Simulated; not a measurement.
**Energy profile**

The step: C₃H₁₀Si (C[SiH](C)C) → C₂H₆Si (C=[SiH]C) + CH₄; bonds formed: C2–H4; bonds broken: Si1–C2, C3–H4 (atoms numbered as in the saddle structure below).

```
atom    x (Å)    y (Å)    z (Å)
 Si1  -0.5193   0.5426   0.0296
  C2   1.6335   0.0810   0.1570
  C3  -0.6944   0.4586  -1.7055
  H4   0.8024   0.1626  -0.9064
  H5  -0.4034   1.8466   0.7379
  C6  -1.1132  -0.8338   1.1258
  H7   2.4253   0.6377  -0.3507
  H8   1.5711   0.4876   1.1729
  H9   1.8812  -0.9795   0.2084
 H10  -1.1668  -0.4011  -2.1699
 H11  -0.6485   1.3522  -2.3190
 H12  -0.6041  -0.8617   2.0899
 H13  -0.9802  -1.7955   0.6251
 H14  -2.1836  -0.6972   1.3047
```

Electronic energies by CCSD(T) at an estimated basis limit (MP2 extrapolated from triple and quadruple zeta, plus CCSD(T) − MP2 in triple zeta), on PBE0-D4/def2-TZVP structures; C3H10Si, singlet; no counterpoise correction. Computed with an electronic-structure code (basis: def2-TZVPP and def2-QZVPP); correlated methods freeze the cores. Extrapolation: Hartree–Fock as exp(−7.88 √X), correlation as X^−2.97.

(1) Give the profile in eV, counted from the start structure. (To be estimated.)

The T1 diagnostic stays at or below 0.013. The restricted Hartree–Fock reference is unstable towards an unrestricted one at one or more of these structures.

Answers

(1) The calculation gives:
| point | eV |
| --- | --- |
| start structure | 0.000 |
| saddle | 4.119 |
| end structure | 2.195 |
| separated: C2H6Si (linked as [CH2][SiH][CH3]; Si1, C3, H5, C6, H10, H11, H12, H13, H14; singlet) + CH4 (C2, H4, H7, H8, H9; singlet) | 2.243 |

For scale, one of the runs: CCSD(T)/def2-TZVPP, 275 basis functions, launched by `dft run in.yaml --threads 4 --pin off --events-out ev --progress --plain --max-ram 9574MiB`. Hardware: 4 CPU threads of an Arm Neoverse V1, shared host. Wall time 2.7 min; peak host memory 7.4 GiB.
